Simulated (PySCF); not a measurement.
C5H16BNSi2.
SMILES with atom numbers: `[SiH3:1][N:2]([SiH3:3])[C@@H:4]1[CH2:5][BH:6][CH2:7][CH2:8][CH2:9]1`

Geometry (PBE0-D3(BJ)/def2-SVP, Å), atoms numbered from 1 in this order:
```xyz
25
C5H16BNSi2 angstrom
Si    -2.9307    1.2585   -0.1259
N     -1.8888   -0.0966    0.2144
Si    -2.4639   -1.7026    0.5896
C     -0.4475    0.2170    0.2514
C      0.3026   -0.3248   -0.9655
B      1.8626   -0.3396   -0.8561
C      2.5365   -0.2799    0.5533
C      1.6511    0.2569    1.6779
C      0.2070   -0.2206    1.5621
H     -4.3418    0.7791   -0.1895
H     -2.5608    1.9055   -1.4259
H     -2.8170    2.3162    0.9307
H     -1.6189   -2.7385   -0.0854
H     -2.4550   -2.0210    2.0535
H     -3.8666   -1.8113    0.0946
H     -0.3564    1.3214    0.2214
H     -0.0752    0.1144   -1.9033
H      0.0840   -1.4119   -1.0717
H      2.5360   -0.5363   -1.8470
H      2.7678   -1.3553    0.7304
H      3.5297    0.1988    0.5314
H      1.6563    1.3612    1.6480
H      2.0544   -0.0159    2.6670
H     -0.3948    0.1626    2.4017
H      0.1759   -1.3255    1.6345
```

NICS is the negative of the GIAO shielding at a point without a nucleus: at the ring centre (0) and 1 Å above and below it (1); zz is the component along the ring normal. Level: GIAO PBE0/pcSseg-1 (PySCF, non-relativistic, gas phase) on the PBE0-D3(BJ)/def2-SVP geometry, one conformer.

Ring bond lengths (Å), with Mayer bond orders in brackets: C4–C5 1.529 (1.01), C5–B6 1.564 (1.01), B6–C7 1.563 (1.01), C7–C8 1.529 (1.04), C8–C9 1.525 (1.05), C9–C4 1.529 (1.02).

Problem. What do the NICS probes read (ppm)?

Solution. 
```csv
ring,type,NICS(0),"NICS(1), two faces","NICS(1)zz, two faces",rms pucker (Å),"centre to ring atoms, mean (Å)"
C4–C5–B6–C7–C8–C9,6-membered ring with B; formal bonds all single,0.9,-1.9 / -1.0,3.2 / 3.0,0.20,1.50
```

Problem. What do they say, and how far can they be read as aromaticity?

Solution. 
- C4–C5–B6–C7–C8–C9: mean NICS(1)zz 3.1 ppm, deshielded. C4, C5, C7, C8, C9 have four or more neighbours, and the NICS criterion for π rings isn't applied.

Problem. Give the inner angles of the rings and the Hirshfeld charges of the ring atoms.

Solution. 
- C4–C5–B6–C7–C8–C9: C4 111.8° (+0.028 e), C5 115.9° (-0.146 e), B6 119.5° (+0.174 e), C7 115.3° (-0.140 e), C8 112.5° (-0.064 e), C9 112.4° (-0.070 e); sum 687.4° against 720° for a flat convex ring.

Problem. How shielded are the nuclei of the rings and their hydrogens (means over atoms taken as equivalent)?

Solution. 
```json
{"atoms": "C4", "environment": "sp3 carbon bound to nitrogen", "σ isotropic (ppm)": "128.0", "principal values of the symmetric part, first atom (ppm)": "107.3, 120.6, 156.2"}
{"atoms": "C5", "environment": "sp3 carbon bound to boron", "σ isotropic (ppm)": "147.8", "principal values of the symmetric part, first atom (ppm)": "127.9, 152.2, 163.4"}
{"atoms": "B6", "environment": "three-coordinate boron", "σ isotropic (ppm)": "13.1", "principal values of the symmetric part, first atom (ppm)": "-67.2, -12.2, 118.6"}
{"atoms": "C7", "environment": "sp3 carbon bound to boron", "σ isotropic (ppm)": "155.0", "principal values of the symmetric part, first atom (ppm)": "128.5, 154.6, 181.9"}
{"atoms": "C8", "environment": "ring CH2 carbon", "σ isotropic (ppm)": "158.4", "principal values of the symmetric part, first atom (ppm)": "149.2, 155.6, 170.3"}
{"atoms": "C9", "environment": "ring CH2 carbon", "σ isotropic (ppm)": "146.0", "principal values of the symmetric part, first atom (ppm)": "138.4, 142.5, 157.2"}
{"atoms": "H16", "environment": "methine hydrogen", "σ isotropic (ppm)": "28.56", "principal values of the symmetric part, first atom (ppm)": "24.1, 30.4, 31.1"}
{"atoms": "H17", "environment": "methylene hydrogen", "σ isotropic (ppm)": "28.97", "principal values of the symmetric part, first atom (ppm)": "24.3, 28.2, 34.5"}
{"atoms": "H18", "environment": "methylene hydrogen", "σ isotropic (ppm)": "29.89", "principal values of the symmetric part, first atom (ppm)": "25.7, 29.8, 34.2"}
{"atoms": "H19", "environment": "B–H hydrogen", "σ isotropic (ppm)": "23.64", "principal values of the symmetric part, first atom (ppm)": "19.8, 25.5, 25.7"}
{"atoms": "H20", "environment": "methylene hydrogen", "σ isotropic (ppm)": "30.56", "principal values of the symmetric part, first atom (ppm)": "25.8, 29.0, 36.8"}
{"atoms": "H21", "environment": "methylene hydrogen", "σ isotropic (ppm)": "29.23", "principal values of the symmetric part, first atom (ppm)": "24.4, 27.6, 35.7"}
{"atoms": "H22", "environment": "methylene hydrogen", "σ isotropic (ppm)": "29.74", "principal values of the symmetric part, first atom (ppm)": "25.2, 28.9, 35.1"}
{"atoms": "H23", "environment": "methylene hydrogen", "σ isotropic (ppm)": "29.34", "principal values of the symmetric part, first atom (ppm)": "23.7, 27.9, 36.4"}
```

The list is cut; further classes of hydrogen are left out.

Problem. How do the values depend on the level or the medium?

Solution. 
```
                 level  NICS(0), C4–C5–B6–C7–C8–C9  mean NICS(1)zz, C4–C5–B6–C7–C8–C9
    PBE0/pcSseg-1, gas                         0.9                                3.1
mPW1PW91/pcSseg-1, gas                         0.8                                3.0
```

The geometry is the same throughout.

On one thread of an Arm Neoverse V1, shared host with 32 logical CPUs at a one-minute load of 13, this took 62 s of wall time and 1.3 GiB of memory at its peak. This is the whole shielding run at PBE0/pcSseg-1, SCF included.
